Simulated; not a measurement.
Results of a calculation; reference values are marked as such.
Fr67+, configuration [Ar] 3d2 (the NIST ground configuration). Code: a radial shooting solver on a logarithmic mesh with Libxc functionals. Model: scalar-relativistic Kohn-Sham, LDA (Slater exchange, VWN5 correlation), spin-polarised, spherical densities, finite nucleus; open shells are filled with parallel spins first (spin-orbit coupling, left out, can overturn this in heavy ions); Fermi nuclear charge, rms radius 5.6951 fm.

Unscreened Slater integrals over Kohn-Sham orbitals (cm^-1). They are taken over the spin-up orbitals. Empty in this configuration: 4s.

integral,value
"F0(3d,3d)",1455800
"F2(3d,3d)",754510
"F4(3d,3d)",488610
"F0(3d,3p)",1350300
"F2(3d,3p)",646760
"G1(3d,3p)",682670
"G3(3d,3p)",459710
"F0(3d,3s)",1352700
"G2(3d,3s)",547000
"F0(3d,2p)",1837800
"F2(3d,2p)",563690
"G1(3d,2p)",535130
"G3(3d,2p)",308330
"F0(3d,4s)",846900
"G2(3d,4s)",83640
"F0(3p,3p)",1290900
"F2(3p,3p)",642740
"F0(3p,3s)",1290200
"G1(3p,3s)",839020
"F0(3p,2p)",1712100
"F2(3p,2p)",440620
"G0(3p,2p)",178200
"G2(3p,2p)",196890
"F0(3p,4s)",829370
"G1(3p,4s)",88627
"F0(3s,3s)",1292600
"F0(3s,2p)",1688800
"G1(3s,2p)",178140
"F0(3s,4s)",829510
"G0(3s,4s)",68403
"F0(2p,2p)",3526400
"F2(2p,2p)",1659800
"F0(2p,4s)",958750
"G1(2p,4s)",55224
"F0(4s,4s)",678980

Derived for the open shells (J is the average intra-shell exchange parameter used in DFT+U). 3d: Racah B = F2/49 - 5 F4/441 = 9858 cm^-1, C = 35 F4/441 = 38780 cm^-1, C/B = 3.93, F4/F2 = 0.648, J = (F2 + F4)/14 = 88790 cm^-1.

Timing: the run behind this took 0.14 s of wall time on one thread (processor not recorded).
